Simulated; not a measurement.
Q: The mean radii <r> (bohr) of the occupied orbitals of an atom or ion are listed with their occupations. Calculated with a radial shooting solver on a logarithmic mesh with Libxc functionals: Dirac Kohn-Sham, PBE, spin-unpolarised, spherical densities, finite nucleus; Fermi nuclear charge, rms radius of each element as measured or else 0.836 A^(1/3) + 0.57 fm.

orbital      occ.      <r>
1s1/2           2  0.01529
2s1/2           2  0.06359
2p1/2           2  0.05196
2p3/2           4  0.06126
3s1/2           2   0.1653
3p1/2           2   0.1559
3p3/2           4   0.1728
3d3/2           4   0.1498
3d5/2           6   0.1548
4s1/2           2   0.3632
4p1/2           2   0.3632
4p3/2           4   0.3983
4d3/2           4   0.4000
4d5/2           6   0.4110
4f5/2           6   0.4148
4f7/2           8   0.4207
5s1/2           2   0.7894
5p1/2           2   0.8345
5p3/2           4   0.9196
5d3/2           4    1.094
5d5/2           6    1.129
6s1/2           2    1.850
6p1/2    0.666667    2.104
6p3/2     1.33333    2.320

Name the element and its charge. Open shells, if any, are shared by 2j + 1.

A: Z = 85, astatine, charge +3: At3+ in [Hg] 6p2. The 1s radius gives Z: for a bare nucleus <r> = (2 gamma + 1)/(2Z) with gamma = sqrt(1 - (Z/c)^2), 0.01511 bohr for Z = 85, and screening makes it slightly larger (0.01529 here). The occupations add up to 82, and the charge is Z minus that.

The calculation behind this took 0.23 s of wall time on one thread (processor not recorded).
